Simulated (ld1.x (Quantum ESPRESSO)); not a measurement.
## Wu–Cohen TM dataset for francium, fully relativistic all-electron reference.

- Element: Fr (Z = 87)
- Generator: ld1.x (Quantum ESPRESSO) 7.5
- Type: norm-conserving Troullier–Martins (Kleinman–Bylander form)
- Functional: Wu–Cohen
- Relativity: fully relativistic
- Frozen core: [Rn]
- Valence charge: 1
- Reference configuration: 6d0 7s0.5 7p0 (charge +0.5)
- Partial waves: 7s (bound): rc 4.20 bohr; 7p (bound, empty): rc 3.92 bohr; 6d (bound, empty): rc 1.10 bohr
- Local potential: the d channel
- Core correction: a·sin(br)/r model core inside 0.60 bohr

Open shells are filled in proportion to 2j + 1 (rel_dist='average').

What the tests gave:

```
Cutoffs needed      : 6 Ry and 6 Ry (the cutoffs (Ry, on a coarse ladder) from which the occupation-weighted sum of valence levels, in a spherical-Bessel basis at the reference potential, stays within 10 and 1 mRy of its value at 400 Ry) The cutoffs count occupied waves only; the empty 6d level needs 40 Ry at the loose tolerance.
Ghost test          : ghost states, extra bound levels that the all-electron valence spectrum of the same l lacks: s at -269.4 eV, p1/2 at -93.2 eV, s at -69.1 eV, d5/2 at -60.2 eV, d3/2 at -60.2 eV and 3 more; a true bound ghost makes a file unfit for plane-wave use (spherical-Bessel basis up to 400 Ry, 20 bohr box)
Configuration tests : 2 of 4 tests not solved or not reliable; not counted: 6d1 7s0 7p0 (solver errors, printed error -1.4 eV); 6d0.5 7s0.5 7p0 (solver errors, printed error -333 meV)
```

Generation and tests took about 2 s on one core of a shared server CPU.
